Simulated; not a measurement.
Program: an electronic-structure code. Geometries: PBE0-D4/def2-TZVP. ΔE: electronic, gas phase. CBS: MP2 limit from def2 TZ/QZ plus the TZ coupled-cluster correction, frozen cores. DFT in def2-TZVPP. For Br, Se outer-core shells are correlated without core-valence functions, which leaves a few kJ/mol of doubt a bond. Scalar relativity is left out up to krypton. One conformer a species, not always the lowest.

`O[SiH2][SiH2]Br` + `C[SeH]` → `C[Se][SiH2]O` + `[SiH3]Br`  (cleavage of the Si–Si bond)

CCSD(T)/CBS gives -70.2 kJ/mol.

Another level gave -65.0 kJ/mol. Which?
A. ωB97X-V/def2-TZVPP
B. PBE0-D4/def2-TZVPP
C. ωB97M-V/def2-TZVPP
D. HF/def2-TZVPP

A. ωB97X-V -65.0, HF/def2-TZVPP -74.6, PBE0-D4 -60.9, ωB97M-V -70.3 kJ/mol.

Largest T1 diagnostic among the species: 0.010.

From PBE to PBE0 (25 % exact exchange), in def2-TZVPP and without D4, ΔE moves by −4.3 kJ/mol.

CCSD(T)/CBS has its own doubt, a few kJ/mol and more with outer-core shells, so smaller differences from it don't rank the levels.

Wall-clock times of runs on species here (5 to 10 atoms): PBE0-D4/def2-TZVPP single point (4 runs), 0.9 to 3.5 s each; CCSD(T)/def2-TZVPP single point (4 runs), 6.5 s to 2.5 min each. They ran on 2 to 4 threads of Arm Neoverse V1 or Arm Neoverse V2 (where recorded). Some hosts were shared, and the program was a development build.
